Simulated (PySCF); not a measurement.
C4H3NO, SMILES C1(OCC=1)C#N.

Coordinates come from a B3LYP-D3(BJ)/def2-SVP optimisation. This is a generated structure with no PubChem entry under its InChIKey; it may be hypothetical.

The numbers are results of SMD-PBE0/6-31G* run with PySCF, not measurements.

Solvation free energies are E(SMD) − E(gas) at the gas-phase geometry, for 1 M in both phases. In vacuum the dipole moment is 4.53 D.

### Question
Rank water, cyclohexanone, N,N-dimethylformamide by solvation free energy, most negative first.

### Answer
N,N-dimethylformamide (-6.0 kcal/mol), cyclohexanone (-5.8 kcal/mol), water (-3.5 kcal/mol)
